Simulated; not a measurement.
The numbers below are computed, except where a source is named.
Species: Fm VII. Configuration: [Rn] 5f7 7p1 (not the ground configuration).

Level of theory: scalar-relativistic Kohn-Sham, PBE, spin-polarised, spherical densities, finite nucleus; open shells are filled with parallel spins first (spin-orbit coupling, left out, can overturn this in heavy ions); Fermi nuclear charge, rms radius 5.89 fm (estimated from 0.836 A^(1/3) + 0.57 fm) (a radial shooting solver on a logarithmic mesh with Libxc functionals).

Energy parts (hartree):
total: -34682.9031
kinetic: 42378.9334
electron-nucleus: -88926.3485
Hartree: 12411.0182
exchange-correlation: -546.5061

Orbitals (lengths in bohr, moments of r in powers of bohr; r(max) is where P^2 peaks; r(90%) holds 90 % of the orbital's charge):
orbital  occ.  eigenvalue (hartree)  r(90%)       <r^4>    r(max)
1s up       1             -5242.653  0.0225   1.239e-07  0.006920
1s down     1             -5242.653  0.0225   1.239e-07  0.006920
2s up       1             -1016.128  0.0790  0.00001624   0.04225
2s down     1             -1016.126  0.0790  0.00001624   0.04225
2p up       3             -817.6052  0.0789  0.00001625   0.03708
2p down     3             -817.6030  0.0789  0.00001625   0.03708
3s up       1             -266.0567   0.192   0.0005709    0.1204
3s down     1             -266.0103   0.191   0.0005708    0.1203
3p up       3             -211.9787   0.204   0.0007309    0.1253
3p down     3             -211.9291   0.204   0.0007307    0.1253
3d up       5             -170.9219   0.193   0.0005720    0.1029
3d down     5             -170.8826   0.193   0.0005717    0.1029
4s up       1             -73.69436   0.399     0.01105    0.2669
4s down     1             -73.66511   0.399     0.01105    0.2669
4p up       3             -56.08152   0.439     0.01609    0.2894
4p down     3             -56.05732   0.439     0.01607    0.2894
4d up       5             -40.44072   0.464     0.01976    0.2918
4d down     5             -40.41328   0.464     0.01971    0.2919
4f up       7             -24.63914   0.467     0.02002    0.2494
4f down     7             -24.59496   0.467     0.01994    0.2496
5s up       1             -19.82409   0.796      0.1781    0.5430
5s down     1             -19.68475   0.794      0.1763    0.5420
5p up       3             -14.15920   0.907      0.2980    0.6077
5p down     3             -13.98395   0.905      0.2952    0.6062
5d up       5              -8.75410    1.06      0.5409    0.6751
5d down     5              -8.55560    1.06      0.5403    0.6729
5f up       7              -3.69341    1.42       1.767    0.7932
5f down     0              -3.49807    1.45       1.889    0.7916
6s up       1              -5.50183    1.64       3.209     1.103
6s down     1              -5.34294    1.66       3.336     1.108
6p up       3              -3.94098    1.96       6.517     1.295
6p down     3              -3.82581    1.99       6.824     1.306
7p up       1              -1.74794    3.87       99.52     2.712
7p down     0              -1.67718    3.85       98.09     2.713

The highest occupied level is 7p up at -47.564 eV. The configuration is held as typed, so some empty levels lie below it. The density falls to 0.001 e/bohr^3 at r = 3.87 bohr. Summed over all electrons, <r^2> = 45.28 bohr^2, which gives a Langevin (diamagnetic) susceptibility term of -35.9 x 10^-6 cm^3/mol. Spin moment in Bohr magnetons: 8.

The calculation behind this needed 0.38 s on one thread (processor not recorded).
